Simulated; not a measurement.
P4+, 11 electrons, occupied as [Ne] 3s1.

Method: non-relativistic Kohn-Sham, LDA (Slater exchange, Perdew-Wang correlation), spin-polarised, spherical densities, point nucleus; open shells are filled with parallel spins first; computed with a radial shooting solver on a logarithmic mesh with Libxc functionals.

Energy parts (eV):
part                      energy
total                  -9139.874
kinetic                 9122.028
electron-nucleus      -21168.897
Hartree                 3462.554
exchange-correlation    -555.558

Orbitals (lengths in bohr, moments of r in powers of bohr; <r^-3> diverges for s and p1/2):
\begin{tabular}{lrrrr}
orbital & occ. & eigenvalue (eV) & <r^4> & <r^-3> \\ \hline
1s up & 1 & -2128.333 & 0.0005514 & - \\
1s down & 1 & -2128.053 & 0.0005514 & - \\
2s up & 1 & -228.3812 & 0.1907 & - \\
2s down & 1 & -228.0157 & 0.1886 & - \\
2p up & 3 & -180.8971 & 0.1843 & 63.52 \\
2p down & 3 & -180.5261 & 0.1810 & 63.66 \\
3s up & 1 & -59.5053 & 12.67 & - \\
3s down & 0 & -56.6498 & 13.23 & - \\
3p up & 0 & -48.8298 & 17.62 & 7.872 \\
3p down & 0 & -46.0918 & 19.03 & 7.755 \\
3d up & 0 & -34.3129 & 29.63 & 0.5209 \\
3d down & 0 & -31.8791 & 34.87 & 0.5074 \\
4s up & 0 & -25.4359 & 221.0 & - \\
4s down & 0 & -24.7035 & 242.7 & - \\
4f up & 0 & -15.6674 & 372.4 & 0.04527 \\
4f down & 0 & -14.9796 & 468.5 & 0.03685 \\
\end{tabular}

The highest occupied level is 3s up at -59.505 eV. For comparison, the ionisation energy in NIST's Atomic Spectra Database is 65.025 eV (measured). In exact Kohn-Sham theory the highest level is minus the ionisation energy, but local and semilocal functionals leave it too shallow, through self-interaction and a potential that decays too fast; potentials with the right tail come closer. Virial ratio -V/T = 2.00196. Spin moment in Bohr magnetons: 1. The electron density at the nucleus is 2172 e/bohr^3.

The calculation behind this took 0.08 s (wall time) on one thread (processor not recorded).
